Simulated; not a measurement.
Results of a calculation; reference values are marked as such.
Neutral uranium, 92 electrons, occupied as [Rn] 5f3 7s2 6f1 (not the ground configuration).

Code: a radial shooting solver on a logarithmic mesh with Libxc functionals. Model: Dirac Kohn-Sham, revPBE, spin-unpolarised, spherical densities, finite nucleus; open shells fill j = l - 1/2 first; Fermi nuclear charge, rms radius 5.8571 fm.

Energy parts (eV):
part                       energy
total                  -763694.56
kinetic                 933820.98
electron-nucleus      -1968975.20
Hartree                 284486.56
exchange-correlation    -13026.90

Orbitals (lengths in bohr, moments of r in powers of bohr; <r^-3> diverges for s and p1/2):
orbital  occ.  eigenvalue (eV)    <r^-3>       <r^4>      <r^2>
1s1/2       2        -115653.0         -   1.964e-07  0.0002621
2s1/2       2        -21605.69         -  0.00002664   0.003861
2p1/2       2        -20855.49         -  0.00001521   0.002657
2p3/2       4        -17028.99     35330  0.00002872   0.003822
3s1/2       2        -5457.789         -   0.0009471    0.02497
3p1/2       2        -5111.769         -   0.0008021    0.02241
3p3/2       4        -4230.174      8763    0.001275    0.02853
3d3/2       4        -3674.159      1559   0.0008071    0.02141
3d5/2       6        -3495.221      1200   0.0009216    0.02304
4s1/2       2        -1394.272         -     0.01924     0.1158
4p1/2       2        -1237.398         -     0.01957     0.1155
4p3/2       4        -1007.601      2310     0.02983     0.1430
4d3/2       4        -755.6086     385.4     0.03136     0.1425
4d5/2       6        -713.3244     288.7     0.03524     0.1513
4f5/2       6        -382.2543     71.15     0.03777     0.1453
4f7/2       8        -371.2404     66.59     0.03998     0.1496
5s1/2       2        -313.4043         -      0.3498     0.4994
5p1/2       2        -252.4232         -      0.4208     0.5428
5p3/2       4        -198.1893     543.1      0.6475     0.6728
5d3/2       4        -108.5152     74.62       1.112     0.8571
5d5/2       6        -100.4752     55.11       1.266     0.9137
5f5/2       3          -8.9800     5.779       15.31      2.597
5f7/2       0          -8.1386     5.239       17.82      2.773
6s1/2       2         -52.9067         -       8.438      2.427
6p1/2       2         -35.2727         -       13.69      3.042
6p3/2       4         -26.3414     85.96       23.44      3.961
6d3/2       0          -7.1628     5.958       145.4      9.208
6d5/2       0          -6.5395     4.207       175.7      10.12
6f5/2       1          -0.4350  0.004108      124100      298.9
6f7/2       0          -0.4344  0.004308      124600      299.6
7s1/2       2          -7.9900         -       349.7      15.44
7p1/2       0          -4.6516         -       817.6      23.20
7p3/2       0          -3.6734     9.638        1384      30.05

The highest occupied level is 6f5/2 at -0.435 eV. The configuration is held as typed, so some empty levels lie below it. The electron density at the nucleus is 6.14e+06 e/bohr^3. The density falls to 0.001 e/bohr^3 at r = 5.00 bohr. Summed over all electrons, <r^2> = 383.1 bohr^2, which gives a Langevin (diamagnetic) susceptibility term of -303 x 10^-6 cm^3/mol.

Cost: the calculation behind this needed 0.3 s of wall time on one thread of Intel Xeon Platinum 8488C. The host was shared, so the time is rough.
